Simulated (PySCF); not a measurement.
## C₆ coefficients of unlike pairs at PBEsol

Calculated with PySCF 2.14 from the dipole response of each species, C₆(A,B) = (3/π) ∫ α_A(iu) α_B(iu) du, in atomic units, from isotropic polarisabilities. For ions this is the dispersion term alone; charge-induced terms of lower order in 1/R come first.

```tsv
species	configuration	basis	relativity	α (bohr³)	C₆ (like pair)
Os³⁺	[Xe] 4f14 5d5 (6S)	aug-cc-pVTZ-PP with ECP60MDF (6s6p5d3f2g)	core potential	7.186	39.03
Ra	[Rn] 7s2 (1S)	aug-cc-pVDZ-X2C (9s8p6d1f)	spin-free X2C	232.6	4508
C³⁺	[He] 2s1 (2S)	aug-cc-pwCVTZ (7s6p4d2f)	none	3.067	2.424
Bi	[Xe] 4f14 5d10 6s2 6p3 (4S)	aug-cc-pVDZ-PP with ECP60MDF (5s4p3d)	core potential	53.23	617.0
```

Task: Estimate C₆ for C³⁺ with Ra.

Result: The integral gives 92.76. The combination rule 2 C_A C_B / (C_A α_B/α_A + C_B α_A/α_B) gives 89.83 and the geometric mean 104.5.

No spin-orbit coupling is included, so Bi, close to jj coupling, stand for model states.

The other pairs:

```csv
pair,C₆
"Bi, Os³⁺",131.6
"Ra, Os³⁺",274.3
"Bi, C³⁺",38.56
"Bi, Ra",1524
"C³⁺, Os³⁺",8.573
```
